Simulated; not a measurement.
Start from `CO[Si](N)(F)Cl` and change one atom or group to get `CO[SiH](N)F`.

PBE0-D4/def2-TZVP geometries, multiplicity 1. Each molecule was computed in one conformer, which needn't be the lowest.

```json
{"property": "HOMO energy (PBE/def2-TZVPP) / eV", "`CO[Si](N)(F)Cl`": "-6.60"}
{"property": "size of the dipole moment (B3LYP/def2-TZVPP) / D", "`CO[Si](N)(F)Cl`": "1.58"}
{"property": "HOMO–LUMO gap (PBE0/def2-TZVPP) / eV", "`CO[Si](N)(F)Cl`": "8.92"}
{"property": "zero-point energy (PBE0-D4/def2-TZVP) / kJ/mol", "`CO[Si](N)(F)Cl`": "194.2"}
{"property": "size of the dipole moment (PBE/def2-TZVPP) / D", "`CO[Si](N)(F)Cl`": "1.60"}
{"property": "HOMO–LUMO gap (ωB97M-V/def2-TZVPP) / eV", "`CO[Si](N)(F)Cl`": "12.80"}
```

Give the same properties after the change, and the shifts. (Best estimate.)

The program gave:
```
                                        property  `CO[SiH](N)F`  shift
               HOMO energy (PBE/def2-TZVPP) / eV          -6.40   0.20
size of the dipole moment (B3LYP/def2-TZVPP) / D           0.82  -0.76
            HOMO–LUMO gap (PBE0/def2-TZVPP) / eV           8.91  -0.01
  zero-point energy (PBE0-D4/def2-TZVP) / kJ/mol          211.8   17.6
  size of the dipole moment (PBE/def2-TZVPP) / D           0.88  -0.72
         HOMO–LUMO gap (ωB97M-V/def2-TZVPP) / eV          12.74  -0.06
```

Dipoles are sizes alone; their direction can turn.

B3LYP here is the variant with VWN-RPA as its local correlation; programs differ in this.

Positive LUMOs are unbound, so they and the gaps depend on the basis.

Wall times of runs on species here (11 atoms): PBE0-D4/def2-TZVPP single point (2 runs), 1.5 to 3.4 s each; B97M-V/def2-TZVPP single point (2 runs), 4.2 to 10 s each; wB97M-V/def2-TZVPP single point (2 runs), 6 to 12 s each; PBE0-D4/def2-TZVP relaxation (2 runs), 30 to 45 s each; PBE0-D4/def2-TZVP vibrational analysis (2 runs), 87 s to 2.9 min each. They ran on 4 threads of Arm Neoverse V2 (where recorded). Some hosts were shared with other jobs. The program was a development build.
